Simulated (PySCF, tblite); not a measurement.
Species: C₅H₅NO₂.
SMILES with atom numbers: `[N:1]#[C:2][CH2:3]/[CH:4]=[CH:5]\[C:6](=[O:7])[OH:8]` (hydrogens: H9, H10 on C3; H11 on C4; H12 on C5; H13 on O8)

Computed with GFN2-xTB (tblite), gas phase: Langevin dynamics at 200 K from the optimised GFN2-xTB geometry, time step 0.5 fs, friction 0.01 fs⁻¹, 2000 steps. Over the second half of the run the saved frames average 200 K.

Frame at 250 fs, instantaneous temperature 225 K:
```
atom  x, y, z in Å
N1     -3.507    0.837   -1.134
C2     -2.542    0.860   -0.510
C3     -1.271    1.009    0.194
C4     -0.863   -0.300    0.843
C5      0.299   -0.980    0.686
C6      1.313   -0.616   -0.238
O7      1.606    0.421   -0.799
O8      2.182   -1.660   -0.321
H9     -1.440    1.750    1.080
H10    -0.502    1.293   -0.535
H11    -1.640   -0.791    1.445
H12     0.423   -1.892    1.198
H13     2.941   -1.369   -0.799
```

Frame at 425 fs, instantaneous temperature 242 K:
```
atom  x, y, z in Å
N1     -3.312    0.789   -0.902
C2     -2.428    0.789   -0.188
C3     -1.274    0.862    0.718
C4     -1.012   -0.474    1.296
C5     -0.042   -1.269    0.913
C6      0.878   -0.981   -0.208
O7      1.016    0.074   -0.731
O8      1.463   -2.133   -0.581
H9     -1.591    1.559    1.472
H10    -0.422    1.221    0.160
H11    -1.810   -0.843    2.005
H12     0.193   -2.202    1.434
H13     2.162   -1.911   -1.227
```

Frame at 625 fs, instantaneous temperature 144 K:
```
atom  x, y, z in Å
N1     -2.876    0.855   -1.047
C2     -2.302    0.821   -0.070
C3     -1.492    0.815    1.110
C4     -1.184   -0.625    1.520
C5     -0.360   -1.483    0.884
C6      0.411   -1.133   -0.329
O7      0.196   -0.227   -1.070
O8      1.475   -1.965   -0.479
H9     -2.089    1.387    1.834
H10    -0.619    1.357    0.715
H11    -1.524   -0.860    2.526
H12    -0.212   -2.432    1.346
H13     2.031   -1.903   -1.279
```

Frame at 800 fs, instantaneous temperature 171 K:
```
atom  x, y, z in Å
N1     -3.079    0.535   -1.241
C2     -2.523    0.743   -0.283
C3     -1.596    1.008    0.777
C4     -1.263   -0.299    1.372
C5     -0.403   -1.189    0.953
C6      0.367   -1.006   -0.292
O7      0.375   -0.029   -0.946
O8      1.036   -2.121   -0.611
H9     -1.989    1.622    1.576
H10    -0.691    1.448    0.285
H11    -1.853   -0.512    2.277
H12    -0.368   -2.143    1.462
H13     1.598   -1.780   -1.333
```

Frame at 1000 fs, instantaneous temperature 281 K:
```
atom  x, y, z in Å
N1     -3.443    0.629   -1.243
C2     -2.723    0.763   -0.355
C3     -1.797    0.759    0.801
C4     -1.610   -0.638    1.238
C5     -0.709   -1.523    0.910
C6      0.457   -1.256    0.075
O7      0.833   -0.182   -0.362
O8      1.040   -2.399   -0.278
H9     -2.160    1.333    1.629
H10    -0.799    1.161    0.496
H11    -2.366   -0.939    1.866
H12    -0.902   -2.449    1.341
H13     1.700   -2.140   -0.932
```

Problem. What do single points at PBE0/pcSseg-1 (PySCF, gas phase) give on these frames?

Solution. 
```json
{"t (fs)": "250", "GFN2-xTB E above start (eV)": "0.37", "DFT E above lowest frame (eV)": "0.09", "HOMO (eV)": "-8.47", "LUMO (eV)": "-2.26", "dipole (D)": "3.88"}
{"t (fs)": "425", "GFN2-xTB E above start (eV)": "0.25", "DFT E above lowest frame (eV)": "0.00", "HOMO (eV)": "-8.40", "LUMO (eV)": "-1.81", "dipole (D)": "4.44"}
{"t (fs)": "625", "GFN2-xTB E above start (eV)": "0.40", "DFT E above lowest frame (eV)": "0.25", "HOMO (eV)": "-8.35", "LUMO (eV)": "-1.93", "dipole (D)": "4.91"}
{"t (fs)": "800", "GFN2-xTB E above start (eV)": "0.39", "DFT E above lowest frame (eV)": "0.13", "HOMO (eV)": "-8.57", "LUMO (eV)": "-1.74", "dipole (D)": "4.31"}
{"t (fs)": "1000", "GFN2-xTB E above start (eV)": "0.41", "DFT E above lowest frame (eV)": "0.11", "HOMO (eV)": "-8.56", "LUMO (eV)": "-1.97", "dipole (D)": "3.95"}
```

The two levels order the frames alike by energy but for pairs within 0.08 eV at one level; measured from each level's lowest frame they differ by 0.10 eV at most. The HOMO–LUMO gap runs from 6.21 to 6.83 eV. These are instantaneous structures, not minima.

Problem. And the isotropic GIAO shieldings (ppm) from the same runs?

Solution. 
```csv
atom,250 fs,425 fs,625 fs,800 fs,1000 fs,mean,range
N1,-40.1,-27.9,-24.8,-28.9,-40.3,-32.4,15.5
C2,65.9,68.1,68.1,70.9,65.8,67.8,5.1
C3,160.6,170.8,168.5,169.4,167.9,167.4,10.2
C4,22.2,38.8,33.1,35.6,37.4,33.4,16.6
C5,58.8,59.0,52.6,62.0,64.5,59.4,11.9
C6,14.7,18.9,21.7,21.4,14.2,18.2,7.5
O7,-92.3,-67.4,-110.8,-66.4,-87.8,-84.9,44.4
O8,97.3,119.3,129.5,112.8,105.9,113.0,32.2
H9,26.8,29.4,28.6,29.3,29.6,28.7,2.8
H10,25.8,25.7,27.4,25.6,25.8,26.1,1.8
H11,24.7,24.5,24.8,24.9,26.0,25.0,1.5
H12,25.4,25.3,25.3,25.4,26.0,25.5,0.7
H13,26.1,25.6,25.1,25.7,25.4,25.6,1.0
```

What follows is the cost of the whole dynamics run. The run took 10 s of wall time on one thread, AMD EPYC 7R13 (x86_64), no GPU, on a shared host, and the process peaked at 0.18 GiB of memory.
